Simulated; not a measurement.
Calculated with an electronic-structure code (gas phase, PBE0-D4/def2-TZVP geometries, no zero-point term in ΔE). CBS: MP2 limit from def2 TZ/QZ plus the TZ coupled-cluster correction, frozen cores. This one scheme is used for every species. For Ge outer-core shells are correlated without core-valence functions, which leaves a few kJ/mol of doubt a bond. Scalar relativity is left out up to krypton. Each species was taken in one conformer, which may not be the lowest.

Consider the redistribution: `O=C=[N][GeH3]` + `NC[SiH2]BF` → `NC[SiH2][GeH3]` + `O=C=NBF`.

```
         species  SCS-MP2/def2-TZVPP energy (Eh)
 `O=C=[N][GeH3]`                     -2245.19185
    `NC[SiH2]BF`                      -510.43983
`NC[SiH2][GeH3]`                     -2462.67778
       `O=C=NBF`                      -292.99795
```

(1) Work out ΔE.

Largest T1 diagnostic among the species: 0.016.

## Answers

(1) ΔE = (-2462.67778) + (-292.99795) − (-2245.19185) − (-510.43983) = -0.04405 Eh = -115.7 kJ/mol. CCSD(T)/CBS gives -123.1 kJ/mol.

The D4 term adds −3.5 kJ/mol with B3LYP and −2.0 kJ/mol with PBE0; it sums over pairs of atoms, weighted by their polarisabilities, and B3LYP, whose exchange is more repulsive, gets the larger term. In def2-TZVPP, CCSD(T) changes the Hartree–Fock value by −10.6 kJ/mol (the triples alone add −1.6 kJ/mol) and MP2 changes it by −13.7 kJ/mol.

B3LYP here is the variant with VWN-RPA as its local correlation; programs differ in this.

Wall times of runs on species here (6 to 13 atoms): PBE0-D4/def2-TZVPP single point (4 runs), 1.9 to 4.2 s each on 2 to 4 threads; PBE0-D4/def2-TZVP vibrational analysis (2 runs), 63 to 85 s each on 2 threads. They ran on various AMD EPYC and Arm Neoverse processors. The hosts were shared, so the times are rough. The program was a development build.
